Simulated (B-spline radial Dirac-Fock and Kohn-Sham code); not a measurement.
Core-level shifts of rutherfordium with charge state

Method: relaxed Dirac-Fock hole states (ΔSCF) with Breit and QED corrections and a finite nucleus. Computed with a B-spline atomic structure program. Each ion is free and in its tabulated ground configuration. Electron correlation is not included.

Reference: Rf⁷⁰⁺, [Ar] 3d10 4s2 4p4, with 1s 161528.1 eV, 2s 35645.7 eV, 2p1/2 34657.5 eV, 3s 12634.2 eV, 3p1/2 12195.5 eV. Shifts from it, in eV (a dash: the subshell is empty, belongs to an open shell averaged over j, or its hole state is left out as unreliable):

```
  ion      configuration       1s       2s    2p1/2       3s    3p1/2
Rf⁷¹⁺  [Ar] 3d10 4s2 4p3   +150.4   +133.9        –   +116.3        –
Rf⁷²⁺  [Ar] 3d10 4s2 4p2   +302.0   +268.8   +273.4   +233.4   +234.8
Rf⁷³⁺  [Ar] 3d10 4s2 4p1   +454.8   +404.7   +411.7   +351.1   +353.3
Rf⁷⁴⁺      [Ar] 3d10 4s2   +608.9   +541.5   +551.0   +469.6   +472.6
Rf⁷⁵⁺      [Ar] 3d10 4s1   +763.8   +677.6   +695.4        –   +597.4
Rf⁷⁶⁺          [Ar] 3d10   +926.9   +819.5   +840.7   +709.4   +722.9
Rf⁷⁷⁺           [Ar] 3d9  +1186.8  +1071.4  +1096.1   +901.8   +919.6
Rf⁷⁸⁺           [Ar] 3d8  +1449.2  +1325.5  +1354.0  +1095.4  +1117.7
Rf⁷⁹⁺           [Ar] 3d7  +1714.2  +1581.9  +1614.2  +1290.4  +1317.2
```
